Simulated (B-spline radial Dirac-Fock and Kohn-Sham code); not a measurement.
# Neutral uranium: differential elastic cross section for electrons at 751 eV

These are calculated numbers from a B-spline atomic structure program; the model is relativistic (Dirac) partial waves in the static field of the Dirac-Fock atom with Furness-McCarthy exchange, without polarisation or absorption potentials.

| θ (°) | dσ/dΩ (a₀²/sr) | Sherman function |
| --- | --- | --- |
| 0 | 386 | 0.000 |
| 10 | 29.8 | 0.002 |
| 20 | 4.24 | -0.010 |
| 30 | 1.16 | -0.038 |
| 40 | 0.708 | 0.049 |
| 50 | 0.617 | 0.109 |
| 60 | 0.220 | 0.118 |
| 70 | 0.0390 | -0.559 |
| 80 | 0.274 | -0.075 |
| 90 | 0.421 | 0.028 |
| 100 | 0.204 | 0.109 |
| 110 | 0.0167 | -0.410 |
| 120 | 0.196 | -0.228 |
| 130 | 0.430 | -0.127 |
| 140 | 0.298 | -0.112 |
| 150 | 0.0210 | -0.284 |
| 160 | 0.167 | 0.048 |
| 170 | 0.741 | 0.010 |
| 180 | 1.07 | 0.000 |

Q: What integrated cross sections go with this distribution?

A: The total elastic cross section is 17.8 a₀², the first transport cross section 3.39 a₀² and the second, weighted with (3/2) sin²θ, 3.99 a₀². The mean deflection is ⟨1 − cos θ⟩ = 0.191, and 8.2 % of the collisions scatter beyond 90°.

On this grid of angles the cross section has minima near 70°, 110°, 150°, from interference among the few low partial waves with large phase shifts.
